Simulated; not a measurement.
Gas-phase electronic energies from the program, PBE0-D4/def2-TZVP geometries. CBS: MP2 limit from def2 TZ/QZ plus the TZ coupled-cluster correction, frozen cores. This one scheme is used for every species. DFT in def2-TZVPP. B3LYP here is the variant with VWN-RPA as its local correlation; programs differ in this. Each species was taken in one conformer, which may not be the lowest.

`BN(C)[SiH2]C` + `N[SiH3]` → `C[SiH2]N[SiH3]` + `BNC`  (ligand exchange at the Si–N bond)

Task: Is it downhill or uphill in electronic energy at CCSD(T)/CBS, and by how much? (Estimate.)

Result: Computed: Downhill: ΔE = -19.6 kJ/mol.

Task: What do these levels give: B3LYP-D4, BHLYP-D4, CAM-B3LYP-D4, PBE0, HF/def2-TZVPP, MP2/CBS(def2)? (An estimate is asked.)

Result: Computed: B3LYP-D4 -22.2, BHLYP-D4 -23.4, CAM-B3LYP-D4 -22.9, PBE0 -24.1, HF/def2-TZVPP -27.3, MP2/CBS(def2) -18.0 kJ/mol.

Largest T1 diagnostic among the species: 0.012.

Leaving LDA and LC-ωPBE aside and taking each functional with its dispersion term where it has one, the values, not all of them listed here, spread over 3.7 kJ/mol, from BHLYP-D4 to revPBE-D4. The D4 term adds +3.4 kJ/mol with B3LYP and +1.9 kJ/mol with PBE0; it sums over pairs of atoms, weighted by their polarisabilities, and B3LYP, whose exchange is more repulsive, gets the larger term.

Wall times of runs on species here (7 to 15 atoms): LC-wPBE/def2-TZVPP single point (3 runs), 0.7 to 2.8 s each; PBE0-D4/def2-TZVPP single point (4 runs), 0.6 to 3.3 s each; B3LYP-D4/def2-TZVPP single point (4 runs), 0.85 to 6 s each; PBE0-D4/def2-TZVP vibrational analysis (4 runs), 15 s to 3.4 min each. They ran on 4 threads of Arm Neoverse V2 or Intel Xeon Platinum 8488C. The hosts were shared, and the program was a development build.
